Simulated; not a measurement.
Reactions of C$_{4}$H$_{9}$B (`CCB1CC1`).

Gas-phase electronic energies from the program, PBE0-D4/def2-TZVP geometries. CCSD(T)/CBS is the MP2 limit (def2-TZVPP, def2-QZVPP) plus CCSD(T) − MP2 in def2-TZVPP, frozen cores. This one scheme is used for every species. Double bonds are as drawn, so ΔE can hold a change between cis and trans. DFT in def2-TZVPP. For As, Ga, Mg outer-core shells are correlated without core-valence functions, which leaves a few kJ/mol of doubt a bond. Scalar relativity is left out up to krypton. Each species was taken in one conformer, which may not be the lowest. Close contacts that the SMILES don't draw, and that count in the energies: O···B 1.68 Å in `BCO`.

```json
{"reaction": "`CCB1CC1` + `BCO` → `BB1CC1` + `CCCO`", "PBE0-D4 (kJ/mol)": "1"}
{"reaction": "`CCB1CC1` + `C[AsH]N[SiH3]` → `C[AsH]B1CC1` + `CCN[SiH3]`", "PBE0-D4 (kJ/mol)": "17"}
{"reaction": "`CCB1CC1` + `[AlH2][O][AlH2]` → `[AlH2][B]1CC1` + `CC[O][AlH2]`", "PBE0-D4 (kJ/mol)": "235"}
{"reaction": "`CCB1CC1` + `OCC[AsH2]` → `[AsH2]CB1CC1` + `CCCO`", "PBE0-D4 (kJ/mol)": "-37"}
{"reaction": "`CCB1CC1` + `CBCO` → `CBCOC` + `CB1CC1`", "PBE0-D4 (kJ/mol)": "20"}
{"reaction": "`CCB1CC1` + `[SiH3][AsH2]` → `C[SiH2][AsH2]` + `CB1CC1`", "PBE0-D4 (kJ/mol)": "-56"}
{"reaction": "`CCB1CC1` + `[CH3][GaH2]` → `[CH3][GaH][B]1CC1` + `CC`", "PBE0-D4 (kJ/mol)": "-18"}
{"reaction": "`CCB1CC1` + `C[O][Mg][F]` → `FB1CC1` + `C[CH2][Mg][O]C`", "PBE0-D4 (kJ/mol)": "83"}
{"reaction": "`CCB1CC1` + `[AlH2]/[CH]=C/B[SiH3]` → `[SiH3]BB1CC1` + `CC/C=[CH]/[AlH2]`", "PBE0-D4 (kJ/mol)": "-11"}
{"reaction": "`CCB1CC1` + `[CH3][GaH][SiH3]` → `[CH3][GaH][B]1CC1` + `CC[SiH3]`", "PBE0-D4 (kJ/mol)": "18"}
```

Problem. Give the CCSD(T)/CBS values in the same order. (Best estimate.)

Solution. The program gave: 3, 21, 248, -35, 23, -55, -21, 86, -1, 9 kJ/mol.

Largest T1 diagnostic: 0.016, for `[SiH3]BB1CC1`.

Wall-clock times of runs on species here (7 to 14 atoms): PBE0-D4/def2-TZVPP single point (28 runs), 0.65 to 10 s each on 2 to 4 threads, plus one NVIDIA H100 GPU for 2 of the runs; CCSD(T)/def2-QZVPP single point, 4.8 min on 2 threads. They ran on various AMD EPYC, Arm Neoverse and Intel Xeon processors (where recorded). Some hosts and some GPUs were shared, so the times are rough. The program was a development build.
